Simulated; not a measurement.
Input:
A basis named .json is the Basis Set Exchange file of that set.

Input:
```yaml
crystal:
  periodic: [false, false, false]
  atoms:
    - {symbol: Ga, position_ang: [-0.00000000, -0.00000000, -0.05077840]}
    - {symbol: H, position_ang: [0.00000000, 0.00000000, 1.57413054]}
basis:
  gaussian:
    orbitals: cc-pVTZ
    fitting: {mean_field: def2-universal-jkfit, correlation: cc-pVTZ-RIFIT.json}
magnetization: {spin_polarized: true, initial_magnetization: 2}
correlation: {method: mp2, electrons: outside_noble_gas}
```

Question: What final total energy does it print?

Answer: -1923.82724 Eh (RI-MP2/cc-pVTZ). The basis has 57 functions.

This is an excited triplet: at this geometry the singlet lies 2.01 eV lower at CCSD(T)/CBS(aug-cc-pVTZ,aug-cc-pVQZ).
